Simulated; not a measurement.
The numbers below are computed, except where a source is named.
Effect of the nuclear size on neutral thorium, [Rn] 6d2 7s2. Code: a radial shooting solver on a logarithmic mesh with Libxc functionals. Model: Dirac Kohn-Sham, PBE, spin-unpolarised, spherical densities, finite nucleus; open shells are shared between the two j in proportion to 2j + 1; Fermi nuclear charge, rms radius 5.7848 fm. The rms radius is varied about that value; shifts are against it.

rms radius (fm)  total energy shift (eV)  density at nucleus (e/bohr^3)  1s1/2 shift (meV)  2s1/2 shift (meV)  6s1/2 shift (meV)  6p1/2 shift (meV)  7s1/2 shift (meV)  6d5/2 shift (meV)  7p1/2 (empty) shift (meV)
4.6336                              -110                      5.877e+06             -43000              -7100              -19.4               1.73              -1.72               1.61                      0.663
5.3336                             -44.7                       5.45e+06             -17400              -2870              -7.84              0.696             -0.697              0.649                      0.268
5.7848                                 0                      5.217e+06              0.000              0.000              0.000              0.000              0.000              0.000                      0.000
6.0914                              31.3                      5.074e+06              12200               2010               5.49             -0.486              0.488             -0.455                     -0.188
6.4674                              70.7                      4.912e+06              27500               4540               12.4              -1.10               1.10              -1.03                     -0.423

Slopes of the eigenvalues against <r^2> in GHz/fm^2, as finite differences over the two radii next to the reference (eigenvalue slopes, not the field-shift constants of lines): 1s1/2 827000, 2s1/2 136000, 6s1/2 372, 6p1/2 -33.0, 7s1/2 33.1, 6d5/2 -30.8, 7p1/2 (empty) -12.7.

Time and hardware: 5 timed runs behind this took 0.29 to 0.32 s of wall time each (median 0.31 s), on one thread (processor not recorded).
